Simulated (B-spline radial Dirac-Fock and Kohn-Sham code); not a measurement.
## Cross section and asymmetry of the 6d3/2 subshell of Db⁺

System: dubnium as Db⁺, [Rn] 5f14 6d2 7s2 (predicted ground configuration). The computed 6d3/2 threshold is 14.68 eV; without correlation, outer thresholds are uncertain by 1 to 2 eV. With an open shell the threshold is an average over the terms of the final ion.

Method: the independent-particle Dirac-Slater model, thresholds from Dirac-Fock. Computed with a radial finite-basis atomic code. Interchannel coupling and autoionising resonances are not included, so magnitudes near threshold are approximate.

```csv
kinetic energy (eV),σ (Mb),β
1.5,5.75,0.40
1.9,5.80,0.37
2.3,5.83,0.35
2.9,5.84,0.33
3.7,5.81,0.33
4.6,5.71,0.33
5.7,5.50,0.34
7.2,5.16,0.36
9.0,4.66,0.40
11.2,4.00,0.45
14.0,3.24,0.50
17.5,2.45,0.57
21.9,1.74,0.65
27.4,1.16,0.75
34.2,0.736,0.85
42.8,0.445,0.98
53.5,0.258,1.14
66.9,0.144,1.33
83.7,0.0777,1.55
104.7,0.0405,1.75
130.9,0.0201,1.88
163.6,0.00944,1.76
204.6,0.00454,1.07
255.8,0.00279,-0.06
319.9,0.00231,-0.70
400.0,0.00220,-0.73
```

The cross section shows no minimum in this range. Its largest value, 5.84 Mb, lies 3 eV above threshold. β ranges from -0.73 (at 400.0 eV) to 1.88.
